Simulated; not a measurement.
A set of 12 reactions (ligand exchange), with CCSD(T)/CBS values in kJ/mol:

| reaction | ΔE |
| --- | --- |
| `[BH2][GaH][F]` + HI → `[F][GaH][I]` + BH₃ | -140.2 |
| `C[Si](Cl)(Cl)Cl` + HCl → `Cl[Si](Cl)(Cl)Cl` + CH₄ | -77.5 |
| `CB(C)[SiH3]` + `BNC=C` → `BN([SiH3])C=C` + `CBC` | -51.8 |
| `C[NH][Hf]([F])([F])[F]` + HI → `[F][Hf]([F])([F])[I]` + CH₃NH₂ | -79.5 |
| `O[Si](F)(F)F` + HI → `F[Si](F)(F)I` + H₂O | 41.7 |
| `[NH2][GeH2][SiH2]O` + `S[SiH](Cl)Cl` → `O[SiH2]S[SiH](Cl)Cl` + `[NH2][GeH3]` | -68.3 |
| `CCB(O)O[SiH3]` + `[NH2][SbH][OH]` → `[OH][SbH][NH][SiH3]` + `CCB(O)O` | 25.2 |
| `O[SiH2]O[SiH2]F` + `OCO` → `OCO[SiH2]O` + `O[SiH2]F` | 17.8 |
| `F[SiH2][GeH]([F])[Cl]` + `CO[SiH](O)F` → `CO[SiH](F)O[SiH2]F` + `[F][GeH2][Cl]` | -128.1 |
| `BO[SiH](O)[SiH3]` + CH₃OH → `CO[SiH](O)[SiH3]` + `BO` | -7.8 |
| `BC(C)F` + `[CH3][Al]([CH3])[NH2]` → `B[NH][Al]([CH3])[CH3]` + `CCF` | -139.8 |
| `CC[SiH2]O[SiH3]` + `[SiH3]S[SiH2]S` → `[SiH3]S[SiH2]S[SiH3]` + `CC[SiH2]O` | 35.7 |

Program: an electronic-structure code. Geometries: PBE0-D4/def2-TZVP. ΔE: electronic, gas phase. CBS: MP2 limit from def2 TZ/QZ plus the TZ coupled-cluster correction, frozen cores. This one scheme is used for every species. DFT in def2-TZVPP. B3LYP here is the variant with VWN-RPA as its local correlation; programs differ in this. Elements past krypton have def2 core potentials. For Ga, Ge, Hf, I, Sb outer-core shells are correlated without core-valence functions, which leaves a few kJ/mol of doubt a bond. Scalar relativity is left out up to krypton. One conformer a species, not always the lowest.

(1) Give the mean, mean absolute and largest difference (level minus CCSD(T)/CBS, kJ/mol) for: PBE-D4, r2SCAN-D4, ωB97X-V, ωB97M-V, B2PLYP, PBE, r2SCAN, B3LYP, SCS-MP2/def2-TZVPP, CCSD(T)/def2-TZVPP, MP2/def2-QZVPP, SCS-MP2/def2-QZVPP, HF/CBS(def2), MP2/CBS(def2). (An estimate is asked.)

The largest T1 diagnostic in the set is 0.015, for `C[NH][Hf]([F])([F])[F]` (customary mark 0.02).

CCSD(T)/CBS is a level of theory with its own doubt, and the functionals carry their triple-zeta basis error, so these figures describe this set and don't rank the functionals.

Results:

(1) The program gave:
```tsv
level	mean	mean absolute	largest
PBE-D4	2.8	9.6	26.4
r2SCAN-D4	0.8	3.2	11.1
ωB97X-V	1.5	2.2	5.1
ωB97M-V	0.1	1.4	4.1
B2PLYP	1.2	3.1	9.2
PBE	4.4	9.5	28.1
r2SCAN	1.1	3.5	11.7
B3LYP	4.7	5.7	11.5
SCS-MP2/def2-TZVPP	-1.7	4.6	-9.0
CCSD(T)/def2-TZVPP	1.4	3.0	11.1
MP2/def2-QZVPP	-5.0	5.0	-12.0
SCS-MP2/def2-QZVPP	-2.6	4.4	-9.2
HF/CBS(def2)	0.1	14.1	30.9
MP2/CBS(def2)	-5.5	5.5	-12.7
```

Wall times of runs on species here (2 to 15 atoms): PBE-D4/def2-TZVPP single point (46 runs), 0.25 to 23 s each on 2 to 4 threads, plus one NVIDIA H100 GPU for 6 of the runs; CCSD(T)/def2-QZVPP single point (8 runs), 0.95 to 87 s each on 2 threads, plus one NVIDIA H100 GPU for one of the runs; MP2/def2-QZVPP single point (38 runs), 4.4 to 38 s each on 2 to 4 threads, plus one NVIDIA H100 GPU for 6 of the runs; PBE0-D4/def2-TZVP vibrational analysis (33 runs), 0.8 s to 4.5 min each on 2 to 4 threads, plus one NVIDIA H100 GPU for one of the runs. They ran on various AMD EPYC, Arm Neoverse and Intel Xeon processors (where recorded). Some hosts and some GPUs were shared, and the program was a development build.
